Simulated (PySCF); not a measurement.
C₅H₁₃BGeO₂.
Numbering: `[OH:1][B:2]([OH:3])[GeH:4]1[CH2:5][CH2:6][CH2:7][CH2:8][CH2:9]1` (hydrogens: H10 on O1; H11 on O3; H12 on Ge4; H13, H14 on C5; H15, H16 on C6; H17, H18 on C7; H19, H20 on C8; H21, H22 on C9)

Cartesian coordinates in Å at the PBE0-D3(BJ)/def2-SVP level; atoms count from 1:
```xyz
22
C5H13BGeO2 angstrom
O      1.739   -0.010   -1.968
B      2.293   -0.089   -0.722
O      3.629   -0.234   -0.507
Ge     0.989    0.018    0.890
C     -0.219    1.565    0.695
C     -1.231    1.308   -0.423
C     -2.074    0.046   -0.232
C     -1.299   -1.271   -0.300
C     -0.301   -1.473    0.842
H      2.363   -0.063   -2.702
H      4.171   -0.274   -1.305
H      1.728    0.064    2.247
H      0.354    2.486    0.505
H     -0.742    1.709    1.657
H     -0.699    1.233   -1.389
H     -1.907    2.176   -0.516
H     -2.604    0.106    0.737
H     -2.861    0.030   -1.005
H     -0.766   -1.316   -1.267
H     -2.020   -2.106   -0.312
H     -0.829   -1.495    1.812
H      0.220   -2.438    0.744
```

Computed at PBE0/pcSseg-1 (PySCF, non-relativistic), with Q(17O) = −0.0256 b, Q(11B) = 0.04059 b, Q(73Ge) = −0.196 b: O1, 17O (I = 5/2): χzz = -8.796 MHz, η = 0.147; B2, 11B (I = 3/2): χzz = 3.212 MHz, η = 0.330; O3, 17O (I = 5/2): χzz = -8.778 MHz, η = 0.115; Ge4, 73Ge (I = 9/2): χzz = 16.29 MHz, η = 0.141.

Question: Where would the pure quadrupole (NQR) lines of 17O at O1 fall for the rigid, isolated species?

Answer: From the eigenvalues of H = χ/[4I(2I − 1)] × [3Iz² − I(I + 1) + η(Ix² − Iy²)], steps between neighbouring levels, labelled as for η = 0: ±1/2↔±3/2 1.350 MHz, ±3/2↔±5/2 2.627 MHz (boron-bound oxygen).

Question: Find the zero-field quadrupole resonance frequencies of 11B at B2.

Answer: From ν = (|χ|/2)√(1 + η²/3): ν = 1.635 MHz (three-coordinate boron).

Question: Where would the pure quadrupole (NQR) lines of 17O at O3 fall for the rigid, isolated species?

Answer: From the eigenvalues of H = χ/[4I(2I − 1)] × [3Iz² − I(I + 1) + η(Ix² − Iy²)], steps between neighbouring levels, labelled as for η = 0: ±1/2↔±3/2 1.336 MHz, ±3/2↔±5/2 2.627 MHz (boron-bound oxygen).

Question: Find the zero-field quadrupole resonance frequencies of 73Ge at Ge4.

Answer: From the eigenvalues of H = χ/[4I(2I − 1)] × [3Iz² − I(I + 1) + η(Ix² − Iy²)], steps between neighbouring levels, labelled as for η = 0: ±1/2↔±3/2 0.790 MHz, ±3/2↔±5/2 1.327 MHz, ±5/2↔±7/2 2.028 MHz, ±7/2↔±9/2 2.710 MHz (germanium bonded to B, 2 C and H).

In a crystal, neighbours and librations shift these lines. The calculation is non-relativistic, for germanium too. These gradients aren't converged with respect to the basis.

The run behind these numbers computed NMR shieldings as well. On one thread, Arm Neoverse V1 (aarch64), shared host, this took 56 s of wall time and 1.3 GiB of memory at its peak.

One conformer stands for the species.
